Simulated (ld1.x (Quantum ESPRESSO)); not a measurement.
## How hard is this Rb TM potential?

Rb (Z = 37), norm-conserving Troullier–Martins (Kleinman–Bylander form), made with ld1.x (Quantum ESPRESSO) 7.5 (LDA (PZ), fully relativistic). Core [Ar] 3d10 4s2, reference 4p6 5s0.75 5p0.25. Waves: 5s (bound): rc 4.20 bohr; 4p (bound): rc 1.75 bohr; 4d channel at 0.05 Ry: rc 4.50 bohr. Local part: all-electron potential smoothed inside 4.40 bohr (lloc = -1). Core correction: none.

Open shells are filled in proportion to 2j + 1 (rel_dist='average').

Occupied shells without a wave of their own: 5p. They enter only through the test configuration that unscreens the potential.

The pseudo-atom Hamiltonian at the reference potential is diagonalised in spherical Bessel functions j_l(qr) that vanish at 20 bohr, with q² up to the cutoff. All-electron valence levels (Ry): 5s -0.1879, 4p1/2 -1.2502, 5p1/2 -0.0727, 4p3/2 -1.1841, 5p3/2 -0.0702.

Q: How do the lowest levels (Ry) of each channel move with the cutoff, and are there ghosts?

A:

```json
{"cutoff (Ry)": "8", "s #1": "-0.1879", "p1/2 #1": "-1.1729", "p1/2 #2": "-0.0576", "p3/2 #1": "-1.1221", "p3/2 #2": "-0.0565", "d3/2 #1": "-0.0147", "d5/2 #1": "-0.0142", "d5/2 #2": "0.0593", "f #1": "0.0698", "f #2": "0.1867", "Σ f·Δε (mRy)": "402.7"}
{"cutoff (Ry)": "12", "s #1": "-0.1879", "p1/2 #1": "-1.2332", "p1/2 #2": "-0.0580", "p3/2 #1": "-1.1662", "p3/2 #2": "-0.0568", "d3/2 #1": "-0.0149", "d5/2 #1": "-0.0144", "d5/2 #2": "0.0591", "f #1": "0.0698", "f #2": "0.1867", "Σ f·Δε (mRy)": "105.8"}
{"cutoff (Ry)": "18", "s #1": "-0.1879", "p1/2 #1": "-1.2360", "p1/2 #2": "-0.0580", "p3/2 #1": "-1.1693", "p3/2 #2": "-0.0568", "d3/2 #1": "-0.0149", "d5/2 #1": "-0.0144", "d5/2 #2": "0.0591", "f #1": "0.0698", "f #2": "0.1867", "Σ f·Δε (mRy)": "87.6"}
{"cutoff (Ry)": "25", "s #1": "-0.1879", "p1/2 #1": "-1.2450", "p1/2 #2": "-0.0581", "p3/2 #1": "-1.1793", "p3/2 #2": "-0.0569", "d3/2 #1": "-0.0149", "d5/2 #1": "-0.0144", "d5/2 #2": "0.0591", "f #1": "0.0698", "f #2": "0.1867", "Σ f·Δε (mRy)": "29.6"}
{"cutoff (Ry)": "40", "s #1": "-0.1879", "p1/2 #1": "-1.2498", "p1/2 #2": "-0.0581", "p3/2 #1": "-1.1837", "p3/2 #2": "-0.0570", "d3/2 #1": "-0.0149", "d5/2 #1": "-0.0144", "d5/2 #2": "0.0591", "f #1": "0.0698", "f #2": "0.1867", "Σ f·Δε (mRy)": "2.6"}
{"cutoff (Ry)": "50", "s #1": "-0.1879", "p1/2 #1": "-1.2498", "p1/2 #2": "-0.0581", "p3/2 #1": "-1.1838", "p3/2 #2": "-0.0570", "d3/2 #1": "-0.0149", "d5/2 #1": "-0.0144", "d5/2 #2": "0.0591", "f #1": "0.0698", "f #2": "0.1867", "Σ f·Δε (mRy)": "2.1"}
{"cutoff (Ry)": "60", "s #1": "-0.1879", "p1/2 #1": "-1.2501", "p1/2 #2": "-0.0581", "p3/2 #1": "-1.1840", "p3/2 #2": "-0.0570", "d3/2 #1": "-0.0149", "d5/2 #1": "-0.0144", "d5/2 #2": "0.0591", "f #1": "0.0698", "f #2": "0.1867", "Σ f·Δε (mRy)": "0.8"}
{"cutoff (Ry)": "80", "s #1": "-0.1879", "p1/2 #1": "-1.2502", "p1/2 #2": "-0.0581", "p3/2 #1": "-1.1841", "p3/2 #2": "-0.0570", "d3/2 #1": "-0.0149", "d5/2 #1": "-0.0144", "d5/2 #2": "0.0591", "f #1": "0.0698", "f #2": "0.1867", "Σ f·Δε (mRy)": "0.1"}
{"cutoff (Ry)": "400", "s #1": "-0.1879", "p1/2 #1": "-1.2502", "p1/2 #2": "-0.0581", "p3/2 #1": "-1.1842", "p3/2 #2": "-0.0570", "d3/2 #1": "-0.0149", "d5/2 #1": "-0.0144", "d5/2 #2": "0.0591", "f #1": "0.0698", "f #2": "0.1867", "Σ f·Δε (mRy)": "0.0"}
```

Result: no extra level below or beside the all-electron valence levels (s, p1/2, p3/2, d3/2, d5/2, f tested); 10 mRy is reached at 30 Ry and 1 mRy at 60 Ry.

Time and hardware: the run behind this took 1.5 s (wall time) on one thread (processor not recorded).
